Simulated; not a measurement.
The numbers below are computed, except where a source is named.
Tb2+, configuration [Kr] 4d10 4f9 5s2 5p5.5 5f0.5 (fractional occupations, a model configuration). Level of theory: Dirac Kohn-Sham, PBE, spin-unpolarised, spherical densities, point nucleus; open shells are shared between the two j in proportion to 2j + 1 (a radial shooting solver on a logarithmic mesh with Libxc functionals).

Spin-orbit splittings of the eigenvalues, e(l+1/2) - e(l-1/2), with zeta = 2 splitting/(2l+1) and mean radii in bohr:

shell,occ.,splitting (eV),zeta (eV),<r> j=l-1/2,<r> j=l+1/2
2p,6,746.7,497.8,0.07589,0.08284
3p,6,154.1,102.8,0.2286,0.2418
3d,10,33.63,13.45,0.2141,0.2182
4p,6,34.28,22.85,0.5529,0.5831
4d,10,6.187,2.475,0.6180,0.6287
4f,9,0.7954,0.2273,0.8707,0.8860
5p,5.5,4.535,3.023,1.477,1.571
5d,0,0.3708,0.1483,2.316,2.363
5f,0.5,0.007631,0.002180,6.396,6.410
6p,0,0.6003,0.4002,4.000,4.207

Cost: the calculation behind this needed 0.21 s (wall time) on one thread (processor not recorded).
